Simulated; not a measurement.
Consider the redistribution: `CC[SiH]([SiH3])Cl` + `OC[SiH2]S` → `O[SiH]([SiH3])Cl` + `CCC[SiH2]S`.

Program: an electronic-structure code. Geometries: PBE0-D4/def2-TZVP. ΔE: electronic, gas phase. CCSD(T)/CBS is the MP2 limit (def2-TZVPP, def2-QZVPP) plus CCSD(T) − MP2 in def2-TZVPP, frozen cores. DFT in def2-TZVPP. Each species was taken in one conformer, which may not be the lowest.

CCSD(T)/CBS gives -39.5 kcal/mol.

Problem. Another level gave -40.8 kcal/mol. Which?
A. ωB97X-V/def2-TZVPP
B. HF/def2-TZVPP
C. CCSD/def2-TZVPP
D. PBE-D4/def2-TZVPP

Solution. B. HF/def2-TZVPP -40.8, ωB97X-V -37.8, CCSD/def2-TZVPP -39.5, PBE-D4 -35.8 kcal/mol.

Largest T1 diagnostic among the species: 0.012.

From PBE to PBE0 (25 % exact exchange), in def2-TZVPP and without D4, ΔE moves by −1.2 kcal/mol.

CCSD(T)/CBS has its own doubt, a few kJ/mol and more with outer-core shells, so smaller differences from it don't rank the levels.

Wall times of runs on species here: PBE0-D4/def2-TZVP vibrational analysis (2 runs), 94 s to 3.2 min each. They ran on 2 to 4 threads (processor not recorded). Development build of the program.
